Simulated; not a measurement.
Results of a calculation; reference values are marked as such.
Q: Level of theory: scalar-relativistic Kohn-Sham, PBE, spin-polarised, spherical densities, finite nucleus; open shells are filled with parallel spins first (spin-orbit coupling, left out, can overturn this in heavy ions); Fermi nuclear charge, rms radius of each element as measured or else 0.836 A^(1/3) + 0.57 fm (a radial shooting solver on a logarithmic mesh with Libxc functionals). Response by self-consistent Sternheimer equations with the Hartree and adiabatic LDA kernel, the relativistic mass of each level held fixed and spin-orbit coupling left out. For heavy and open-shell atoms this level of theory can miss by tens of per cent. Rank Li, Sc, Fr+, Am, Db+, Pm+, Gd, Tl+ (NIST ground configurations) by static dipole polarisability, largest first.

A: Am 147.3, Gd 147.2, Li 137.7, Sc 118.8, Pm+ 84.15, Db+ 40.47, Fr+ 20.61, Tl+ 19.80 bohr^3.

Timing: 8 timed runs behind this took 0.3 to 4.6 s of wall time each (median 3.3 s), on one thread (processor not recorded).
